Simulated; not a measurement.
Reaction (cleavage of the B–As bond): `B[AsH]N` + `C[AsH][SiH3]` → `B[As](C)[SiH3]` + `N[AsH2]`

Isolated molecules relaxed with PBE0-D4/def2-TZVP; ΔE leaves out vibrations. CCSD(T)/CBS is the MP2 limit (def2-TZVPP, def2-QZVPP) plus CCSD(T) − MP2 in def2-TZVPP, frozen cores. DFT in def2-TZVPP. B3LYP here is the variant with VWN-RPA as its local correlation; programs differ in this. For As outer-core shells are correlated without core-valence functions, which leaves a few kJ/mol of doubt a bond. Scalar relativity is left out up to krypton. Each species was taken in one conformer, which may not be the lowest. Close contacts that the SMILES don't draw, and that count in the energies: H···B 1.36 Å in `B[As](C)[SiH3]`.

| level | ΔE (kJ/mol) |
| --- | --- |
| B3LYP | -9.7 |
| CCSD/def2-TZVPP | -12.5 |

Question: What does CCSD(T)/CBS give? (An estimate is asked.)

Answer: Computed: -23.9 kJ/mol. The listed levels differ from it by 14.2, 11.4 kJ/mol.

Largest T1 diagnostic among the species: 0.014.

The D4 term adds −5.4 kJ/mol with B3LYP and −2.7 kJ/mol with PBE0; it sums over pairs of atoms, weighted by their polarisabilities, and B3LYP, whose exchange is more repulsive, gets the larger term. In def2-TZVPP, CCSD(T) changes the Hartree–Fock value by −60.6 kJ/mol (the triples alone add −9.2 kJ/mol) and MP2 changes it by −73.2 kJ/mol.

CCSD(T)/CBS has its own doubt, a few kJ/mol and more with outer-core shells, so smaller differences from it don't rank the levels.

Wall-clock times of runs on species here (6 to 12 atoms): PBE0-D4/def2-TZVPP single point (4 runs), 1.3 to 2.9 s each; MP2/def2-QZVPP single point (4 runs), 11 to 23 s each; CCSD(T)/def2-TZVPP single point (4 runs), 14 s to 1.7 min each; PBE0-D4/def2-TZVP vibrational analysis (3 runs), 45 to 80 s each. They ran on 2 to 4 threads of various Arm Neoverse and Intel Xeon processors. The hosts were shared, so the times are rough. The program was a development build.
